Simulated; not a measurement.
The radon ion Rn3+, 83 electrons, occupied as [Xe] 4f14 5d9 6s2 6p4 (not the ground configuration).

All-electron calculation, scalar-relativistic Kohn-Sham, LDA (Slater exchange, Perdew-Wang correlation), spin-polarised, spherical densities, finite nucleus; open shells are filled with parallel spins first (spin-orbit coupling, left out, can overturn this in heavy ions); Fermi nuclear charge, rms radius 5.6915 fm. Program: a radial shooting solver on a logarithmic mesh with Libxc functionals.

Energy parts (hartree):
part                       energy
total                 -23531.2942
kinetic                26956.3348
electron-nucleus      -58914.2558
Hartree                 8832.5086
exchange-correlation    -405.8818

Orbitals (lengths in bohr, moments of r in powers of bohr; <r^-3> diverges for s and p1/2):
orbital,occ.,eigenvalue (hartree),<r^-3>,<r^2>,<r^4>
1s up,1,-3620.408,-,0.0003157,2.790e-07
1s down,1,-3620.405,-,0.0003157,2.790e-07
2s up,1,-660.5885,-,0.004758,0.00003943
2s down,1,-660.5819,-,0.004758,0.00003943
2p up,3,-560.8700,35820,0.004121,0.00003378
2p down,3,-560.8636,35820,0.004121,0.00003378
3s up,1,-163.0955,-,0.03052,0.001403
3s down,1,-163.0910,-,0.03052,0.001403
3p up,3,-134.8855,8460,0.03199,0.001601
3p down,3,-134.8807,8460,0.03199,0.001601
3d up,5,-107.7427,994.9,0.02652,0.001229
3d down,5,-107.7369,994.9,0.02652,0.001229
4s up,1,-39.94383,-,0.1437,0.02966
4s down,1,-39.93592,-,0.1437,0.02965
4p up,3,-30.69942,2142,0.1656,0.04023
4p down,3,-30.69131,2142,0.1656,0.04021
4d up,5,-20.51946,225.7,0.1833,0.05235
4d down,5,-20.51022,225.7,0.1833,0.05228
4f up,7,-9.41514,48.06,0.1960,0.07157
4f down,7,-9.40480,48.09,0.1957,0.07131
5s up,1,-8.82459,-,0.6567,0.6107
5s down,1,-8.79216,-,0.6558,0.6089
5p up,3,-6.09777,455.3,0.8416,1.026
5p down,3,-6.06150,456.5,0.8400,1.021
5d up,5,-3.06372,36.16,1.270,2.507
5d down,4,-3.02193,36.34,1.264,2.481
6s up,1,-2.00217,-,3.362,16.09
6s down,1,-1.94595,-,3.366,16.21
6p up,3,-1.36906,72.33,4.902,34.63
6p down,1,-1.31416,71.45,4.979,36.03

The highest occupied level is 6p down at -35.760 eV. Summed over all electrons, <r^2> = 50.59 bohr^2, which gives a Langevin (diamagnetic) susceptibility term of -40.1 x 10^-6 cm^3/mol. The electron density at the nucleus is 4.076e+06 e/bohr^3 (large components only). The density falls to 0.001 e/bohr^3 at r = 3.79 bohr.

Timing: the calculation behind this needed 0.22 s of wall time on one thread (processor not recorded).
